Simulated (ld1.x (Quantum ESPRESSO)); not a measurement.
## Before and after: TM potential for polonium (Po)

polonium (Po), norm-conserving Troullier–Martins (Kleinman–Bylander form), made with ld1.x (Quantum ESPRESSO) 7.5 (LDA (PZ), non-relativistic). Core [Xe] 4f14 5d10, reference 6s1.75 6p4.25. Waves: 6p (bound): rc 2.20 bohr; 6s (bound): rc 1.90 bohr. Local part: the s channel. Core correction: none.

Change: wave 6s (bound): rc 1.90 bohr becomes 6s (bound): rc 2.86 bohr.

Cutoffs: the cutoffs (Ry, on a coarse ladder) from which the occupation-weighted sum of valence levels, in a spherical-Bessel basis at the reference potential, stays within 10 and 1 mRy of its value at 400 Ry; they do not see the model core or the augmentation charge, which bear on the density cutoff. Errors are all-electron minus pseudo energies relative to the spin-unpolarised reference configuration.

Problem. What does the change do?

Solution. The potential gets softer (21 Ry and 45 Ry → 15 Ry and 30 Ry); of the 9 tests that both files solve, the error grows in 5 and shrinks in 1 by more than 15 % and 0.3 meV (median size 29.5 → 54.6 meV); neither file shows a bound ghost. A larger radius leaves more room for a smooth pseudo-wave, so fewer plane waves are needed.

| quantity | base | changed |
| --- | --- | --- |
| cutoff, loose | 21 Ry | 15 Ry |
| cutoff, tight | 45 Ry | 30 Ry |
| loose cutoff by channel (10 mRy a level) | p 10 Ry, s 18 Ry | p 10 Ry, s 8 Ry |
| bound ghosts | none | none |
| error for 6s2 6p4, meV [ΔE -1.88 eV] | +0.3 | -0.2 |
| error for 6s2 6p3, meV [ΔE 7.61 eV] | +4.8 | +9.1 |
| error for 6s2 6p2, meV [ΔE 24.78 eV] | +30 | +55 |
| error for 6s2 6p0, meV [ΔE 84.74 eV] | +277 | +444 |
| error for 6s2 6p3.5, meV [ΔE 1.96 eV] | +1.2 | +1.7 |
| error for 6s2 6p1, meV [ΔE 50.31 eV] | +101 | +175 |
| error for 6s2 6p4.3, meV [ΔE -3.36 eV] | +0.7 | +0.3 |
| error for 6s1.75 6p4.25 (spin-polarised), meV [ΔE -0.44 eV] | +105 | +104 |
| error for 6s2 6p4 (spin-polarised), meV [ΔE -2.31 eV] | +84 | +85 |

Of two timed runs behind this, the shorter needed 1.5 s of wall time and the longer 2.3 s, on one thread (processor not recorded).
